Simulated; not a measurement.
Species: Og. Configuration: [Rn] 5f14 6d10 7s2 7p6 (a chosen configuration; the ground configuration is not known). Method: non-relativistic Kohn-Sham, r2SCAN, spin-polarised, spherical densities, point nucleus; meta-GGA in the generalised Kohn-Sham scheme; relativity is left out, which matters for an element this heavy; computed with a radial shooting solver on a logarithmic mesh with Libxc functionals.

X-ray form factor f0, the Fourier transform of the density (f0(0) = 118):

sin(theta)/lambda (1/angstrom)  f0 (electrons)
0.05                                   116.105
0.1                                    111.314
0.15                                   105.379
0.2                                     99.522
0.25                                    94.123
0.3                                     89.129
0.4                                     79.972
0.5                                     71.875
0.6                                     64.991
0.8                                     54.301
1                                       46.157
1.25                                    38.422
1.5                                     32.950
2                                       25.367

Run time: the run behind this took 0.45 s of wall time on one thread (processor not recorded).
